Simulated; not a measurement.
Er(NC)3 in a box, plane waves

DFT PBE, spin-orbit coupling, plane waves, PAW, molecule in a box. The geometry was relaxed with Gaussian bases (BP86; Er lcecp-1-SVP with ECP57, N def2-SVP, C def2-SVP).

```yaml
crystal:
  lattice:
    - [14.07, 0.0, 0.0]
    - [0.0, 14.85, 0.0]
    - [0.0, 0.0, 9.0]
  atoms:
    - { symbol: Er, position: [0.43995736, 0.50016835, 0.5], spin: 3.0, spin_axis: [0.0, 0.0, 1.0] }
    - { symbol: "N", position: [0.59487846, 0.50016902, 0.5] }
    - { symbol: C, position: [0.6802118, 0.50016902, 0.5] }
    - { symbol: "N", position: [0.36249609, 0.6272862, 0.5] }
    - { symbol: C, position: [0.31982942, 0.69730505, 0.5] }
    - { symbol: "N", position: [0.36249751, 0.37304916, 0.5] }
    - { symbol: C, position: [0.31983156, 0.3030303, 0.5] }
basis:
  ecutwfc: 420
  ecutrho_ratio: 4
kpoints:
  mp_grid: { grid: [1, 1, 1] }
hamiltonian:
  xc: pbe
scf:
  occupations: { method: gaussian, width: 0.01 }
output:
  forces: true
  eigenvalues: true
  populations: true
  hubbard: { sites: [{ species: Er, l: f }] }
  write_density: true
  write_potential: true
  elf: true
  volumetric_format: npy
magnetization:
  noncollinear: true
  spin_orbit: true
```

Command:
```sh
dft run input.yaml --threads 2 --pin off --max-ram 5120MiB --backend cpu --events-out ev --progress --plain --runs-dir out
```
It took 3 min on 2 threads of Arm Neoverse V1, on a shared host, peak memory 3.1 GiB.

Problem. How does the SCF go?

Solution. 
```
SCF iter   1: F=—  HF=-14011.649117 eV  |F-HF|=—  |Δ(HF+E_count)|=         —  Δρ=3.68e-2
preconditioner: auto → Resta (q_TF=auto, 1.486 Å⁻¹)  ε∞=1.6  [insulator: Δε(μ)=0.148 eV  Ē_g=6.681 eV  σ=0.010 eV  W_gap=1.00  n_s
spin=Noncollinear: Resta preconditioning applied to the charge; magnetization (m_x, m_y, m_z) channels mix plain (no charge-respon
SCF iter   2: F=—  HF=-14005.201550 eV  |F-HF|=—  |Δ(HF+E_count)|=    6.45e0  Δρ=6.64e-2
SCF iter   3: F=—  HF=-14018.839500 eV  |F-HF|=—  |Δ(HF+E_count)|=    1.36e1  Δρ=2.17e-1
...
SCF iter  34: F=—  HF=-14002.624826 eV  |F-HF|=—  |Δ(HF+E_count)|=   6.86e-7  Δρ=1.07e-5
SCF iter  35: F=—  HF=-14002.624827 eV  |F-HF|=—  |Δ(HF+E_count)|=   2.91e-7  Δρ=1.57e-5
SCF iter  36: F=—  HF=-14002.624827 eV  |F-HF|=—  |Δ(HF+E_count)|=   1.07e-7  Δρ=6.86e-6
SCF iter  37: F=—  HF=-14002.624826 eV  |F-HF|=—  |Δ(HF+E_count)|=   8.54e-8  Δρ=3.95e-6
SCF iter  38: F=-14002.624826 eV  HF=-14002.624826 eV  |F-HF|=5.70e-8  |Δ(HF+E_count)|=   3.89e-8  Δρ=1.42e-6
```

Problem. Which levels lie next to the highest filled one (eV, counted from it)?

Solution. Filled: -1.20, -1.18, -0.82, -0.79, -0.32, -0.24, -0.23, -0.13, -0.02, 0.00. Empty: 0.27, 0.31, 0.36, 3.30, 3.44, 4.12, 4.20, 4.29.

Problem. How is the f shell of Er1 filled?

Solution. Natural occupations, full = 1; spinor: 0.04, 0.11, 0.14, 1.00, 1.00, 1.00, 1.00, 1.00, 1.00, 1.00, 1.00, 1.00, 1.00, 1.00; in all 11.26 e. Spin moment (0.00, 0.00, 2.37) μB, orbital moment (0.00, 0.00, 2.33) μB.

Problem. What forces are left at this geometry, relaxed with Gaussian bases (eV/Å)?

Solution. 
```
Er  -0.01  0.00  0.00
N    1.11  0.00  0.00
C   -1.10  0.00  0.00
N   -0.63  1.10  0.00
C    0.63 -1.09  0.00
N   -0.63 -1.10  0.00
C    0.63  1.09  0.00
```

The open shells may stand above their lowest state.

The forces come from the other functional as well as from the basis.

No frequency check is given that shows the relaxed geometry to be a minimum. An lcecp potential fixes the number of 4f electrons, so in runs with it no electron can move into or out of that shell.
